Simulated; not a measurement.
Reactions of `CB(O[SiH3])O[SiH3]`.

Calculated with an electronic-structure code (gas phase, PBE0-D4/def2-TZVP geometries, no zero-point term in ΔE). CBS: MP2 limit from def2 TZ/QZ plus the TZ coupled-cluster correction, frozen cores. This one scheme is used for every species, atoms too. Functionals use def2-TZVPP. B3LYP here is the variant with VWN-RPA as its local correlation; programs differ in this. Open shells (•) are unrestricted, without spin–orbit coupling. Spin–orbit coupling would lower the free atoms: a little for B, C, O, Si. Bonds to Ga, Se are less sure, by a few kJ/mol each and by 10 to 20 or more in all where they break to atoms, as the def2 sets lack core-valence functions. Scalar relativity is left out up to krypton. One conformer a species, not always the lowest.

```
                                                                      reaction  PBE-D4 (kJ/mol)  B3LYP-D4 (kJ/mol)  CCSD/CBS(def2) (kJ/mol)  CCSD(T)/CBS(def2) (kJ/mol)
                  `CB(O[SiH3])O[SiH3]` → `[SiH3]OBO[SiH3]` + `[CH2]` (triplet)              483                470                      463                         474
           `CB(O[SiH3])O[SiH3]` + `O[SiH3]` → `[SiH3]OB(O[SiH3])O[SiH3]` + CH₄             -133               -145                     -143                        -142
`CB(O[SiH3])O[SiH3]` + `[OH][GaH][SeH]` → `C[O][GaH][SeH]` + `[SiH3]OBO[SiH3]`               98                 95                       99                          99
                    `CB(O[SiH3])O[SiH3]` + CH₃OH → `COB(C)O[SiH3]` + `O[SiH3]`              -11                 -7                       -9                         -10
                          `CB(O[SiH3])O[SiH3]` → B• + C• + 9 H• + 2 O• + 2 Si•             5666               5658                     5602                        5663
                       `CB(O[SiH3])O[SiH3]` + NH₃ → `CB(N)O[SiH3]` + `O[SiH3]`               13                 20                       18                          18
                       `CB(O[SiH3])O[SiH3]` + H₂O → `OB(O[SiH3])O[SiH3]` + CH₄             -119               -127                     -122                        -120
```

Largest T1 diagnostic: 0.014, for B•.

Wall times of runs on species here (3 to 16 atoms): PBE-D4/def2-TZVPP single point (14 runs), 0.25 to 15 s each on 2 to 4 threads, plus one NVIDIA H100 GPU for 4 of the runs; PBE0-D4/def2-TZVP vibrational analysis (11 runs), 0.8 s to 2.8 min each on 2 to 4 threads, plus one NVIDIA H100 GPU for one of the runs. They ran on various AMD EPYC and Arm Neoverse processors (where recorded). Some hosts and some GPUs were shared, so the times are rough. The program was a development build.
